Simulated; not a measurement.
CH3AlF2, singlet, at a GFN2-xTB geometry (such geometries of metal compounds can be far from the true shape), with bond 7-1 at 2.2 times its length.

Input for the program:
Input:
```yaml
crystal:
  periodic: [false, false, false]
  atoms:
    - {symbol: Al, position_ang: [0.05180306, 0.04011766, 0.00222470]}
    - {symbol: C, position_ang: [-1.50805595, -1.16573156, -0.06233932]}
    - {symbol: H, position_ang: [-1.30669362, -2.03874718, -0.68318980]}
    - {symbol: H, position_ang: [-2.37664668, -0.64890162, -0.46820696]}
    - {symbol: H, position_ang: [-1.76055472, -1.53755322, 0.93063349]}
    - {symbol: F, position_ang: [0.01100760, 1.60162551, -0.52911869]}
    - {symbol: F, position_ang: [3.29154629, -0.95663555, 1.29971727]}
basis:
  gaussian:
    orbitals: 6-31G
hamiltonian:
  xc: b3lyp
```

Problem. What does this run give for the number of basis functions, total energy?

Solution. 
The number of basis functions is 46 and the total energy is -481.9038 Eh.
